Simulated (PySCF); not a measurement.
Intended: CH$_{3}$S, doublet, geometry from GFN2-xTB, PySCF with B3LYP/6-31G, TDA.

The PySCF input:
```python
from pyscf import gto, scf, dft, tdscf

mol = gto.Mole()
mol.atom = '''
    C     0.01437225    1.10467196    0.00732222
    S    -0.00894335   -0.68739846   -0.00455636
    H     1.04719307    1.44329523    0.02596812
    H    -0.50936900    1.45780609    0.89203890
    H    -0.48096403    1.46924225   -0.88903858
'''
mol.basis = 'sto-3g'
mol.spin = 1
mol.verbose = 4
mol.build()

mf = dft.UKS(mol)
mf.xc = 'b3lyp'
mf.kernel()
td = mf.TDA()
td.nstates = 5
td.kernel()
td.analyze()
```

The log (banner, timings and long lists left out):

```
PySCF version 2.14.0

[INPUT] verbose = 4
[INPUT] num. atoms = 5
[INPUT] num. electrons = 25
[INPUT] charge = 0
[INPUT] spin (= nelec alpha-beta = 2S) = 1
[INPUT] symmetry False subgroup None
[INPUT] Mole.unit = angstrom
[INPUT] Symbol           X                Y                Z      unit          X                Y                Z       unit  Magmom
[...]
nuclear repulsion = 48.6782671624157
number of shells = 11
number of NR pGTOs = 51
number of NR cGTOs = 17
basis = sto-3g
ecp = {}

******** <class 'pyscf.dft.uks.UKS'> ********
method = UKS
initial guess = minao
damping factor = 0
level_shift factor = 0
DIIS = <class 'pyscf.scf.diis.CDIIS'>
diis_start_cycle = 1
diis_space = 8
diis_damp = 0
SCF conv_tol = 1e-09
SCF conv_tol_grad = None
SCF max_cycles = 50
direct_scf = True
direct_scf_tol = 1e-13
number electrons alpha = 13  beta = 12
XC library pyscf.dft.libxc version 7.1.2
    S. Lehtola, C. Steigemann, M. J. T. Oliveira, and M. A. L. Marques,  SoftwareX 7, 1–5 (2018)
XC functionals = b3lyp
    P. J. Stephens, F. J. Devlin, C. F. Chabalowski, and M. J. Frisch,  J. Phys. Chem. 98, 11623 (1994)
radial grids:
    Treutler-Ahlrichs [JCP 102, 346 (1995); DOI:10.1063/1.469408] (M4) radial grids

becke partition: Becke, JCP 88, 2547 (1988); DOI:10.1063/1.454033
pruning grids: <function nwchem_prune>
grids dens level: 3
symmetrized grids: False
atomic radii adjust function: <function treutler_atomic_radii_adjust>
small_rho_cutoff = 0
Set gradient conv threshold to 3.16228e-05
tot grids = 62424
init E= -432.90498827303

cycle= 1 E= -433.154409035902  delta_E= -0.249  |g|= 0.0913  |ddm|=    2
cycle= 2 E= -433.163228254203  delta_E= -0.00882  |g|= 0.0499  |ddm|= 0.323
cycle= 3 E= -433.165294035427  delta_E= -0.00207  |g|= 0.0194  |ddm|= 0.122
cycle= 4 E= -433.16553102204  delta_E= -0.000237  |g|= 0.00185  |ddm|= 0.0272
cycle= 5 E= -433.165535501695  delta_E= -4.48e-06  |g|= 0.000305  |ddm|= 0.00465
cycle= 6 E= -433.165535725078  delta_E= -2.23e-07  |g|= 4.4e-05  |ddm|= 0.00147
cycle= 7 E= -433.1655357289  delta_E= -3.82e-09  |g|= 9.57e-06  |ddm|= 0.000175
cycle= 8 E= -433.165535729053  delta_E= -1.53e-10  |g|= 2.09e-06  |ddm|= 3.05e-05
Extra cycle  E= -433.165535729058  delta_E= -5.29e-12  |g|= 9.93e-07  |ddm|= 6.44e-06
converged SCF energy = -433.165535729058  <S^2> = 0.75084226  2S+1 = 2.0008421

******** <class 'pyscf.tdscf.uks.TDA'> for <class 'pyscf.dft.uks.UKS'> ********
nstates = 5
deg_eia_thresh = 1.000e-03
wfnsym = None
conv_tol = 1e-05
eigh lindep = 1e-12
eigh level_shift = 0
eigh max_cycle = 100

Excitation energies (eV)
[5.1062475  7.56511705 8.76449369 9.14131467 9.32963785]

** Excitation energies and oscillator strengths **
Excited State   1:      5.10625 eV    242.81 nm  f=0.0106
      11b ->   13b     -0.99851
Excited State   2:      7.56512 eV    163.89 nm  f=0.0001
      13a ->   14a      0.65767
      12b ->   14b     -0.75291
Excited State   3:      8.76449 eV    141.46 nm  f=0.0118
      13a ->   14a     -0.75283
      12b ->   14b     -0.65750
Excited State   4:      9.14131 eV    135.63 nm  f=0.0015
      10b ->   13b      0.99914
Excited State   5:      9.32964 eV    132.89 nm  f=0.0273
       9b ->   13b     -0.99139

** Transition electric dipole moments (AU) **
state          X           Y           Z        Dip. S.      Osc.
  1         0.2542     -0.0041      0.1415      0.0847      0.0106
  2         0.0122     -0.0004     -0.0219      0.0006      0.0001
  3         0.1138     -0.0041     -0.2045      0.0548      0.0118
  4         0.0663     -0.0009      0.0472      0.0066      0.0015
  5         0.0566      0.3325     -0.0759      0.1195      0.0273

** Transition velocity dipole moments (imaginary part, AU) **
state          X           Y           Z        Dip. S.      Osc.
  1         0.0715     -0.0012      0.0398      0.0067      0.0238
  2        -0.0029     -0.0001      0.0052      0.0000      0.0001
  3        -0.0148      0.0001      0.0266      0.0009      0.0019
  4         0.0073     -0.0001      0.0052      0.0001      0.0002
  5         0.0069      0.0248     -0.0097      0.0008      0.0015

** Transition magnetic dipole moments (imaginary part, AU) **
state          X           Y           Z
  1         0.4774     -0.0022     -0.8578
  2        -0.0462      0.0007     -0.0257
  3        -0.5242      0.0086     -0.2917
  4        -0.0017     -0.0777      0.0040
  5        -0.0092      0.0002     -0.0043
```

Q: Find the mistake and give the fix.

A: A minimal basis was used for excited states. The run ends without an error and gives excitation energies of 5.11, 7.57, 8.76, 9.14, 9.33 eV, where the correct input gives 3.78, 6.13, 6.52, 6.76, 6.90 eV. Mend: 6-31G.
```diff
 '''
-mol.basis = 'sto-3g'
+mol.basis = '6-31g'
 mol.spin = 1
```
